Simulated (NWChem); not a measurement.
System: BH₅O; SMILES of its parts B.O

Input file for NWChem:

```
start job
memory heap 200 mb stack 900 mb global 1100 mb
geometry units angstroms noautosym nocenter noautoz
  B     -0.014980     0.941345     0.000000
  H     -0.600393     1.226218    -1.028256
  H      1.181736     1.196459     0.000000
  H     -0.600393     1.226218     1.028256
  O     -0.072393    -0.731149     0.000000
  H      0.410377    -1.051118    -0.773939
  H      0.410377    -1.051118     0.773939
end
basis spherical
  B library 6-31g*
  H library 6-31g*
  O library 6-31g*
end
dft
  xc b3lyp
  iterations 150
end
property
  efieldgrad
end
task dft property
```

Excerpt of the output:

```
             Northwest Computational Chemistry Package (NWChem) 7.3.0
             --------------------------------------------------------

                             Geometry "geometry" -> ""
                             -------------------------

 Output coordinates in angstroms (scale by  1.889725989 to convert to a.u.)

  No.       Tag          Charge          X              Y              Z
 ---- ---------------- ---------- -------------- -------------- --------------
    1 B                    5.0000    -0.01498000     0.94134500     0.00000000
    2 H                    1.0000    -0.60039300     1.22621800    -1.02825600
    3 H                    1.0000     1.18173600     1.19645900     0.00000000
    4 H                    1.0000    -0.60039300     1.22621800     1.02825600
    5 O                    8.0000    -0.07239300    -0.73114900     0.00000000
    6 H                    1.0000     0.41037700    -1.05111800    -0.77393900
    7 H                    1.0000     0.41037700    -1.05111800     0.77393900

 Effective nuclear repulsion energy (a.u.)      38.2152610828

                              NWChem Property Module
                              ----------------------

  itol2e modified to match energy
  convergence criterion.

                                 NWChem DFT Module
                                 -----------------

 Summary of "ao basis" -> "ao basis" (spherical)
 ------------------------------------------------------------------------------
       Tag                 Description            Shells   Functions and Types
 ---------------- ------------------------------  ------  ---------------------
 B                           6-31g*                  6       14   3s2p1d
 H                           6-31g*                  2        2   2s
 O                           6-31g*                  6       14   3s2p1d

  itol2e modified to match energy
  convergence criterion.

            General Information
            -------------------
          SCF calculation type: DFT
          Wavefunction type:  closed shell.
          No. of atoms     :     7
          No. of electrons :    18
           Alpha electrons :     9
            Beta electrons :     9
          Charge           :     0
          Spin multiplicity:     1
          Use of symmetry is: off; symmetry adaption is: off
          Maximum number of iterations: 150
          AO basis - number of functions:    38
                     number of shells:    22
          Convergence on energy requested:  1.00D-07
          Convergence on density requested:  1.00D-05
          Convergence on gradient requested:  5.00D-04

              XC Information
              --------------
                         B3LYP Method XC Potential
                     Hartree-Fock (Exact) Exchange  0.200
                        Slater Exchange Functional  0.800 local
                    Becke 1988 Exchange Functional  0.720 non-local
              Lee-Yang-Parr Correlation Functional  0.810
                  VWN I RPA Correlation Functional  0.190 local

             Grid Information
             ----------------
          Grid used for XC integration:  fine
          Radial quadrature: Mura-Knowles
          Angular quadrature: Lebedev.
          Tag              B.-S. Rad. Rad. Pts. Rad. Cut. Ang. Pts.
          ---              ---------- --------- --------- ---------
          B                   0.85       70           8.0       590
          H                   0.35       60           9.0       590
          O                   0.60       70           7.0       590
          Grid pruning is: on
          Number of quadrature shells:   440
          Spatial weights used:  Erf1

      Superposition of Atomic Density Guess
      -------------------------------------

 Sum of atomic energies:        -101.77160342

      Non-variational initial energy
      ------------------------------

 Total energy =    -102.546016
 1-e energy   =    -213.160931
 2-e energy   =      72.399654
 HOMO         =      -0.365404
 LUMO         =       0.072511

   convergence    iter        energy       DeltaE   RMS-Dens  Diis-err
 ---------------- ----- ----------------- --------- --------- ---------
 d= 0,ls=0.0,diis     1   -103.0148080387 -1.41D+02  1.21D-02  2.44D-01
 d= 0,ls=0.0,diis     2   -103.0449860569 -3.02D-02  3.38D-03  3.41D-02
 d= 0,ls=0.0,diis     3   -103.0467159151 -1.73D-03  1.73D-03  1.69D-02
 d= 0,ls=0.0,diis     4   -103.0481837117 -1.47D-03  3.10D-04  7.62D-04
 d= 0,ls=0.0,diis     5   -103.0482541078 -7.04D-05  4.89D-05  2.70D-06
 d= 0,ls=0.0,diis     6   -103.0482544995 -3.92D-07  1.34D-05  4.55D-07
 d= 0,ls=0.0,diis     7   -103.0482545716 -7.21D-08  1.83D-06  4.60D-09

         Total DFT energy =     -103.048254571639
      One electron energy =     -214.791456306126
           Coulomb energy =       88.047201249771
    Exchange-Corr. energy =      -14.519260598064
 Nuclear repulsion energy =       38.215261082780

 Numeric. integr. density =       17.999999456007

                       DFT Final Molecular Orbital Analysis
                       ------------------------------------

 Vector    7  Occ=2.000000D+00  E=-3.838385D-01
              MO Center= -1.1D-01,  5.5D-01,  4.0D-10, r^2= 2.1D+00
   Bfn.  Coefficient  Atom+Function         Bfn.  Coefficient  Atom+Function
  ----- ------------  ---------------      ----- ------------  ---------------
    24      0.383166  5 O  py                28      0.265175  5 O  py
     2     -0.203471  1 B  s                  4     -0.180975  1 B  py
    23      0.178956  5 O  px                 6     -0.165016  1 B  s
    15     -0.145381  2 H  s                 19     -0.145381  4 H  s
    27      0.139403  5 O  px                16     -0.133620  2 H  s

 Vector    8  Occ=2.000000D+00  E=-2.862951D-01
              MO Center= -3.5D-01,  1.1D+00,  3.1D-09, r^2= 1.7D+00
   Bfn.  Coefficient  Atom+Function         Bfn.  Coefficient  Atom+Function
  ----- ------------  ---------------      ----- ------------  ---------------
     5      0.389584  1 B  pz                16     -0.252648  2 H  s
    20      0.252648  4 H  s                 15     -0.235761  2 H  s
    19      0.235761  4 H  s                  9      0.172345  1 B  pz
    25     -0.069993  5 O  pz                35      0.045085  6 H  s
    37     -0.045085  7 H  s                 29     -0.038641  5 O  pz

 Vector    9  Occ=2.000000D+00  E=-2.789015D-01
              MO Center=  3.3D-01,  1.0D+00, -3.5D-09, r^2= 1.8D+00
   Bfn.  Coefficient  Atom+Function         Bfn.  Coefficient  Atom+Function
  ----- ------------  ---------------      ----- ------------  ---------------
     3      0.376828  1 B  px                18      0.328837  3 H  s
    17      0.270573  3 H  s                 23     -0.170499  5 O  px
    16     -0.160992  2 H  s                 20     -0.160992  4 H  s
    15     -0.136096  2 H  s                 19     -0.136096  4 H  s
     7      0.129993  1 B  px                27     -0.125445  5 O  px

 Vector   10  Occ=0.000000D+00  E= 4.288129D-03
              MO Center=  4.7D-01, -9.0D-01,  2.5D-09, r^2= 2.8D+00
   Bfn.  Coefficient  Atom+Function         Bfn.  Coefficient  Atom+Function
  ----- ------------  ---------------      ----- ------------  ---------------
    26      1.084776  5 O  s                 36     -0.856050  6 H  s
    38     -0.856050  7 H  s                 27      0.326873  5 O  px
     6      0.263628  1 B  s                 23      0.214224  5 O  px
     8      0.207691  1 B  py                22      0.189253  5 O  s
    28     -0.157265  5 O  py                 4      0.152251  1 B  py

 Vector   11  Occ=0.000000D+00  E= 8.665812D-02
              MO Center=  4.9D-01, -1.1D+00, -1.2D-09, r^2= 2.5D+00
   Bfn.  Coefficient  Atom+Function         Bfn.  Coefficient  Atom+Function
  ----- ------------  ---------------      ----- ------------  ---------------
    36      1.228186  6 H  s                 38     -1.228186  7 H  s
    29      0.743144  5 O  pz                25      0.414744  5 O  pz
    35      0.142444  6 H  s                 37     -0.142444  7 H  s
     9     -0.077972  1 B  pz                16     -0.050455  2 H  s
    20      0.050455  4 H  s                  5      0.035274  1 B  pz

[...]

          -----------------------
          Electric field gradient
          -----------------------

 1 a.u. = 0.324123 10**(16) esu/cm**3  ( or statvolts/cm**2 ) = 0.97174 10**(22) v/m**2

 ------------------------------------------------------------
   Atom      X         Y         Z
 ------------------------------------------------------------
    1 B   -0.02831   1.77888   0.00000
 ------------------------------------------------------------

 Electric field gradient in molecular frame (a.u.)
         XX             YY             ZZ             XY             XZ             YZ
 ------------------------------------------------------------------------------------------
        0.181115      -0.376800       0.195686      -0.014413       0.000000      -0.000000

 Principal components (a.u.) and orientation
 of principal axis w.r.t. absolute frame                      Asymmetry parameter eta
 --------------------------------------------------------------------------------------
       -0.377173       0.195686       0.181487                       0.037646

        0.025809       0.000000       0.999667
        0.999667      -0.000000      -0.025809
        0.000000       1.000000      -0.000000

 ------------------------------------------------------------
   Atom      X         Y         Z
 ------------------------------------------------------------
    2 H   -1.13458   2.31722  -1.94312
 ------------------------------------------------------------

 Electric field gradient in molecular frame (a.u.)
         XX             YY             ZZ             XY             XZ             YZ
 ------------------------------------------------------------------------------------------
        0.040471       0.067992      -0.108463       0.032620      -0.122887       0.054553

 Principal components (a.u.) and orientation
 of principal axis w.r.t. absolute frame                      Asymmetry parameter eta
 --------------------------------------------------------------------------------------
       -0.193146       0.109791       0.083355                       0.136871

        0.477994       0.876099       0.063023
       -0.236429       0.059228       0.969842
        0.845945      -0.478480       0.235446

 ------------------------------------------------------------
   Atom      X         Y         Z
 ------------------------------------------------------------
    3 H    2.23316   2.26098   0.00000
 ------------------------------------------------------------

 Electric field gradient in molecular frame (a.u.)
         XX             YY             ZZ             XY             XZ             YZ
 ------------------------------------------------------------------------------------------
       -0.175819       0.068009       0.107810      -0.053191      -0.000000      -0.000000

 Principal components (a.u.) and orientation
 of principal axis w.r.t. absolute frame                      Asymmetry parameter eta
 --------------------------------------------------------------------------------------
       -0.186917       0.107810       0.079108                       0.153555

        0.978918      -0.000000      -0.204254
        0.204254       0.000000       0.978918
        0.000000       1.000000      -0.000000

 ------------------------------------------------------------
   Atom      X         Y         Z
 ------------------------------------------------------------
    4 H   -1.13458   2.31722   1.94312
 ------------------------------------------------------------

 Electric field gradient in molecular frame (a.u.)
         XX             YY             ZZ             XY             XZ             YZ
 ------------------------------------------------------------------------------------------
        0.040471       0.067992      -0.108463       0.032620       0.122887      -0.054553

 Principal components (a.u.) and orientation
 of principal axis w.r.t. absolute frame                      Asymmetry parameter eta
 --------------------------------------------------------------------------------------
       -0.193146       0.109791       0.083355                       0.136871

       -0.477994       0.876099       0.063023
        0.236429       0.059228       0.969842
        0.845945       0.478480      -0.235446

 ------------------------------------------------------------
   Atom      X         Y         Z
 ------------------------------------------------------------
    5 O   -0.13680  -1.38167   0.00000
 ------------------------------------------------------------

 Electric field gradient in molecular frame (a.u.)
         XX             YY             ZZ             XY             XZ             YZ
 ------------------------------------------------------------------------------------------
        0.853725       0.401385      -1.255110       0.896872      -0.000000      -0.000000

 Principal components (a.u.) and orientation
 of principal axis w.r.t. absolute frame                      Asymmetry parameter eta
 --------------------------------------------------------------------------------------
        1.552505      -1.255110      -0.297395                       0.616884

        0.788835       0.000000      -0.614605
        0.614605       0.000000       0.788835
       -0.000000       1.000000      -0.000000

 ------------------------------------------------------------
   Atom      X         Y         Z
 ------------------------------------------------------------
    6 H    0.77550  -1.98633  -1.46253
 ------------------------------------------------------------

 Electric field gradient in molecular frame (a.u.)
         XX             YY             ZZ             XY             XZ             YZ
 ------------------------------------------------------------------------------------------
        0.062505       0.150023      -0.212528       0.130249       0.257753      -0.165044

 Principal components (a.u.) and orientation
 of principal axis w.r.t. absolute frame                      Asymmetry parameter eta
 --------------------------------------------------------------------------------------
       -0.440883       0.245901       0.194982                       0.115492

       -0.496603       0.691334       0.524827
        0.333308       0.710185      -0.620115
        0.801431       0.133022       0.583107

 ------------------------------------------------------------
   Atom      X         Y         Z
 ------------------------------------------------------------
    7 H    0.77550  -1.98633   1.46253
 ------------------------------------------------------------

 Electric field gradient in molecular frame (a.u.)
         XX             YY             ZZ             XY             XZ             YZ
 ------------------------------------------------------------------------------------------
        0.062505       0.150023      -0.212528       0.130249      -0.257753       0.165044

 Principal components (a.u.) and orientation
 of principal axis w.r.t. absolute frame                      Asymmetry parameter eta
 --------------------------------------------------------------------------------------
       -0.440883       0.245901       0.194982                       0.115492

        0.496603       0.691334       0.524827
       -0.333308       0.710185      -0.620115
        0.801431      -0.133022      -0.583107
```

Level: B3LYP/6-31G* (spherical d). The geometry was optimised at PBE0/def2-SVP. NWChem prints the field gradient with the sign opposite to the second derivative of the potential.
